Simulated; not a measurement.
Reactions of B2H4OS, SMILES `OBBS`.

Computed with an electronic-structure code on PBE0-D4/def2-TZVP structures; ΔE is electronic, products minus reactants. CCSD(T)/CBS adds triple-zeta CCSD(T) − MP2 to the extrapolated MP2 energy (def2 sets, frozen cores). This one scheme is used for every species. One conformer a species, not always the lowest.

Q: Order these by ΔE at CCSD(T)/CBS, lowest first. (Best estimate.)
A. `OBBS` + `OCS` → `OBSCO` + `BS`
B. `OBBS` + `C[SiH2]O[SiH2]F` → `F[SiH2]OBS` + `C[SiH2]BO`
C. `OBBS` + `CB[SiH3]` → `CB([SiH3])BS` + `BO`
D. `OBBS` + `CC(C)CN` → `NCBO` + `CC(C)BS`

A: A (-107.8 kJ/mol), D (-61.4 kJ/mol), C (-23.6 kJ/mol), B (+4.0 kJ/mol).

Largest T1 diagnostic: 0.016, for `OBBS`.

Wall times of runs on species here: PBE0-D4/def2-TZVP vibrational analysis (9 runs), 8 s to 4.7 min each. They ran on 2 to 4 threads of various AMD EPYC, Arm Neoverse and Intel Xeon processors (where recorded). Some shared hosts; development build.
